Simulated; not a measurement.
Isolated molecules relaxed with PBE0-D4/def2-TZVP; ΔE leaves out vibrations. CCSD(T)/CBS adds triple-zeta CCSD(T) − MP2 to the extrapolated MP2 energy (def2 sets, frozen cores). For As outer-core shells are correlated without core-valence functions, which leaves a few kJ/mol of doubt a bond. Scalar relativity is left out up to krypton. Each species was taken in one conformer, which may not be the lowest.

Reaction (formal exchange of groups at a C–B bond): `CB1C=C(F)[SiH2]1` + `[SiH3]C[AsH2]` → `C[SiH2]C[AsH2]` + `FC1=CB[SiH2]1`

| species | MP2/def2-TZVPP energy (Eh) |
| --- | --- |
| `CB1C=C(F)[SiH2]1` | -531.15636 |
| `[SiH3]C[AsH2]` | -2565.67785 |
| `C[SiH2]C[AsH2]` | -2604.91605 |
| `FC1=CB[SiH2]1` | -491.91478 |

Q: Work out ΔE.

A: ΔE = (-2604.91605) + (-491.91478) − (-531.15636) − (-2565.67785) = 0.00338 Eh = +8.9 kJ/mol. CCSD(T)/CBS gives +9.1 kJ/mol.

Largest T1 diagnostic among the species: 0.014.

Wall times of runs on species here: CCSD(T)/def2-TZVPP single point (4 runs), 2.1 to 4.4 min each. They ran on 2 to 4 threads of Arm Neoverse V1 or Arm Neoverse V2. Shared hosts; development build.
